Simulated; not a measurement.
Kinetic energies: the exact non-interacting value of the Kohn-Sham orbitals and orbital-free approximations, as 100 (|E| - |E exact|)/|E exact|, negative where the magnitude is too small. Species: Ra [Rn] 7s2; Ar [Ar]; N3+ [He] 2s2; Mg [Ne] 3s2. Method: non-relativistic Kohn-Sham, exchange-only PBE, spin-polarised, spherical densities, point nucleus; computed with a radial shooting solver on a logarithmic mesh with Libxc functionals. Every spin shell is full or empty, so the densities are truly spherical. Functionals are evaluated on that one density, not self-consistently.

functional            Ra       Ar      N3+       Mg
exact (hartree)  23092.7  526.643  51.0319  199.547
Thomas-Fermi       -4.46    -7.06   -10.60    -7.94
von Weizsacker    -65.72   -41.56   -10.11   -33.74
TF + vW/9          -0.65    -0.56    -0.61    -0.58
TF + vW/5          +2.39    +4.63    +7.38    +5.31
LC94               +0.04    +0.16    -0.58    +0.06
revAPBEK           +0.19    +0.61    +0.22    +0.62
LKT               +15.36   +29.11   +51.07   +34.07
Ernzerhof          -0.45    0.00    +1.34    +0.17

Timing: 4 timed runs behind this took 0.11 to 0.41 s of wall time each, on one thread (processor not recorded).
